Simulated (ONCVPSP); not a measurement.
**LDA (Perdew-Zunger) ONCV dataset for ruthenium (Ru), scalar-relativistic all-electron reference.**

ONCVPSP 4.0.1 input, shortened (lines: element, Z, core and valence counts, functional; n l f; lmax; l rc ep ncon nbas qcut; lloc lpopt rc5 dvloc0; l nproj debl; icmod fcfact rcfact), LDA (Perdew-Zunger), scalar-relativistic:

```
  Ru 44.00    6    3        3      upf
    1    0    2.00
    2    0    2.00
    2    1    6.00
    3    0    2.00
    3    1    6.00
    3    2   10.00
    4    0    2.00
    4    1    6.00
    4    2    7.00
    2
    0    1.40    0.00    4    8   10.90
    1    1.35    0.00    4    7    9.80
    2    2.05    0.00    5    9    8.40
    4    4    1.30   -1.00
    0    3    3.60
    1    2    0.70
    2    2    3.50
    0    0.00    0.00
```

All-electron outer shells of the reference configuration (LDA (Perdew-Zunger), scalar-relativistic, ld1.x):

```
shell  level (eV)  outermost node (bohr)  outermost maximum (bohr)
   4s      -83.91                   0.48                      0.91
   4p      -54.03                   0.49                      0.98
   4d      -12.80                   0.48                      1.21
```

**Question.** Does the generator finish with these settings?

**Answer.** No. ONCVPSP 4.0.1 stopped with "ERROR pspot: first pseudo wave function has node, program will stop": the optimised pseudo-wave of the first projector has a node, so the radial equation cannot be inverted for a potential. It happened in the s channel.

The ONCVPSP run behind this lasted 0.18 s of wall time on one thread (processor not recorded).
